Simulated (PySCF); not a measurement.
C₄H₁₁N, charge +1, doublet, geometry from GFN2-xTB (a state made from the parent by changing its charge; the spin is typed, not shown lowest); CASSCF(3,5)/STO-3G run with PySCF.

A correct input:

The PySCF input:
```python
from pyscf import gto, scf, mcscf
import numpy

mol = gto.M(
    atom='''
C     2.30286145   -0.53617028    0.05223559
C     0.84818808   -0.32522594    0.40587240
N     0.08764863    0.19676739   -0.65531647
C    -1.29229442    0.49247182   -0.60918230
C    -1.97054245    0.20944436    0.70999868
H     2.40930682   -1.23687007   -0.77389982
H     2.77827834    0.40057711   -0.23288481
H     2.83859755   -0.93918595    0.90663981
H     0.75555152    0.34006702    1.28408063
H     0.39244298   -1.27136106    0.75166236
H     0.57234919    0.37576067   -1.52762636
H    -1.43566947    1.55158282   -0.88927489
H    -1.79865392   -0.05929457   -1.42151121
H    -1.53178149    0.79243644    1.51888940
H    -1.90053846   -0.84405863    0.97818896
H    -3.02269942    0.46985474    0.63940491
''',
    basis='sto-3g',
    charge=1,
    spin=1,
    verbose=4,
)

mf = scf.ROHF(mol)
mf.kernel()
mc = mcscf.CASSCF(mf, 5, 3)
mc.fix_spin_(ss=0.75)
mc.kernel()
occ = numpy.linalg.eigvalsh(mc.fcisolver.make_rdm1(mc.ci, mc.ncas, mc.nelecas))[::-1]
ss = mc.fcisolver.spin_square(mc.ci, mc.ncas, mc.nelecas)[0]
print('natural occupations', occ.round(4), ' <S^2>', round(ss, 4))
```

It converges to -209.58567 Eh.

Edit:
```diff
 mf.kernel()
-mc = mcscf.CASSCF(mf, 5, 3)
+mc = mcscf.CASSCF(mf, 37, 3)
 mc.fix_spin_(ss=0.75)
```

Task: What does the program do after this edit?

Result: The active space reaches past the basis. The run stops with an error: `AssertionError`.

Edit:
```diff
 mc.fix_spin_(ss=0.75)
+mc.max_cycle_macro = 1
 mc.kernel()
```

Task: What does the program do after this edit?

Result: max_cycle_macro is too small. The run doesn't converge: `1-step CASSCF not converged,   1 macro (  7 JK   2 micro) steps`.

Edit:
```diff
 mf.kernel()
-mc = mcscf.CASSCF(mf, 5, 3)
+mc = mcscf.CASSCF(mf, 3, 5)
 mc.fix_spin_(ss=0.75)
```

Task: What does the program do after this edit?

Result: The numbers of orbitals and electrons are swapped; PySCF takes orbitals first. The run ends without an error, but with the wrong result: -209.57082 Eh against -209.58567 Eh for the correct input (9.32 kcal/mol).
